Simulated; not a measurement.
Program: an electronic-structure code.

A structure relaxed at PBE0-D4/def2-TZVP, charge 0, multiplicity 1:

| atom | x (Å) | y (Å) | z (Å) |
| --- | --- | --- | --- |
| C1 | -0.334 | -1.423 | 0.259 |
| Si2 | -0.667 | 0.388 | -0.072 |
| B3 | 0.998 | 1.501 | -0.272 |
| Br4 | 2.723 | 0.708 | -0.120 |
| H5 | 0.243 | -1.864 | -0.557 |
| H6 | -1.268 | -1.981 | 0.358 |
| H7 | 0.239 | -1.548 | 1.180 |
| H8 | -1.470 | 0.987 | 1.035 |
| H9 | -1.468 | 0.558 | -1.321 |
| H10 | 1.004 | 2.674 | -0.489 |

(1) Give its formula and SMILES.

(2) Point group (tolerance 0.08 Å, 0.16 Å for H)?

(3) Summarise the bond lengths by kind.

## Answers

(1) CH6BBrSi, `C[SiH2]BBr`.

(2) Cs.

(3) 1 × C–Si 1.871 Å; 3 × C–H 1.092 Å; 1 × B–Si 2.012 Å; 2 × H–Si 1.494 Å; 1 × B–Br 1.904 Å; 1 × B–H 1.193 Å.

Wall time of a run on this molecule (10 atoms): PBE0-D4/def2-TZVP relaxation, 27 s. It ran on 4 threads of Intel Xeon at 2.6 GHz. The host was shared with other jobs. The program was a development build.
